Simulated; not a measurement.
Reactions of H$_{10}$Si$_{4}$ (`[SiH3][SiH2][SiH2][SiH3]`).

Program: an electronic-structure code. Geometries: PBE0-D4/def2-TZVP. ΔE: electronic, gas phase. CCSD(T)/CBS adds triple-zeta CCSD(T) − MP2 to the extrapolated MP2 energy (def2 sets, frozen cores). This one scheme is used for every species. Functionals use def2-TZVPP. For Ga, Ge outer-core shells are correlated without core-valence functions, which leaves a few kJ/mol of doubt a bond. Scalar relativity is left out up to krypton. One conformer a species, not always the lowest.

```csv
reaction,B2PLYP (kJ/mol),CCSD/CBS(def2) (kJ/mol),ωB97M-V (kJ/mol)
`[SiH3][SiH2][SiH2][SiH3]` + `CO[SiH](O)F` → `CO[SiH](F)O[SiH3]` + trisilane,-102,-100,-97
`[SiH3][SiH2][SiH2][SiH3]` + `CB1CN1` → `CB1CN1[SiH3]` + trisilane,-70,-67,-65
`[SiH3][SiH2][SiH2][SiH3]` + `CBN` → `CB(N)[SiH2][SiH3]` + disilane,24,26,24
`[SiH3][SiH2][SiH2][SiH3]` + `[NH2][GaH][NH2]` → `N[SiH2][SiH2][SiH3]` + `[NH2][GaH][SiH3]`,-15,-10,-16
`[SiH3][SiH2][SiH2][SiH3]` + H₂S → `[SiH3][SiH2]S` + disilane,-45,-41,-43
`[SiH3][SiH2][SiH2][SiH3]` + `C[SiH2][GeH3]` → `[SiH3][SiH2][SiH2][SiH2][GeH3]` + `C[SiH3]`,-6,-9,-10
```

Task: Give the CCSD(T)/CBS values in the same order. (Best estimate.)

Result: The calculation gave: -95, -64, 26, -8, -39, -10 kJ/mol.

Largest T1 diagnostic: 0.015, for `[NH2][GaH][SiH3]`.

Wall-clock times of runs on species here: PBE0-D4/def2-TZVP vibrational analysis (12 runs), 2.9 s to 3.4 min each. They ran on 2 to 4 threads of various AMD EPYC, Arm Neoverse and Intel Xeon processors (where recorded). Some shared hosts; development build.
